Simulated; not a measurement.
One change: `[CH3][In]([SH])[SiH2]O` becomes `[CH3][In]([SH])[SH]`.

PBE0-D4/def2-TZVP geometries, multiplicity 1. Each molecule was computed in one conformer, which needn't be the lowest.

Elements past krypton have def2 core potentials.

```tsv
property	`[CH3][In]([SH])[SiH2]O`
size of the dipole moment (B3LYP/def2-TZVPP) / D	2.33
LUMO energy (ωB97M-V/def2-TZVPP) / eV	-0.08
HOMO–LUMO gap (PBE/def2-TZVPP) / eV	3.75
LUMO energy (PBE/def2-TZVPP) / eV	-2.29
HOMO–LUMO gap (B3LYP/def2-TZVPP) / eV	5.08
HOMO–LUMO gap (PBE0/def2-TZVPP) / eV	5.51
```

Task: What does the change do to each property? (An estimate is asked.)

Result: the program gave:
```json
{"property": "size of the dipole moment (B3LYP/def2-TZVPP) / D", "`[CH3][In]([SH])[SH]`": "2.38", "shift": "0.05"}
{"property": "LUMO energy (ωB97M-V/def2-TZVPP) / eV", "`[CH3][In]([SH])[SH]`": "0.47", "shift": "0.55"}
{"property": "HOMO–LUMO gap (PBE/def2-TZVPP) / eV", "`[CH3][In]([SH])[SH]`": "4.24", "shift": "0.49"}
{"property": "LUMO energy (PBE/def2-TZVPP) / eV", "`[CH3][In]([SH])[SH]`": "-1.80", "shift": "0.49"}
{"property": "HOMO–LUMO gap (B3LYP/def2-TZVPP) / eV", "`[CH3][In]([SH])[SH]`": "5.70", "shift": "0.62"}
{"property": "HOMO–LUMO gap (PBE0/def2-TZVPP) / eV", "`[CH3][In]([SH])[SH]`": "6.20", "shift": "0.69"}
```

With PBE0 the HOMO falls by 0.10 eV and the LUMO rises by 0.59 eV, so the gap widens by about 0.69 eV. PBE moves the HOMO by 0.00 eV and ωB97M-V by -0.27 eV. Dipoles are sizes alone; their direction can turn.

B3LYP here is the variant with VWN-RPA as its local correlation; programs differ in this.

Positive LUMOs are unbound, so they and the gaps depend on the basis.

Wall-clock times of runs on species here (9 to 12 atoms): PBE0-D4/def2-TZVPP single point (2 runs), 3.3 to 3.8 s each on 2 to 4 threads, plus one NVIDIA H100 GPU for one of the runs; PBE0-D4/def2-TZVP vibrational analysis, 2.8 min on 4 threads. They ran on AMD EPYC 7R13 or Intel Xeon Platinum 8375C. The hosts and some GPUs were shared, so the times are rough. The program was a development build.
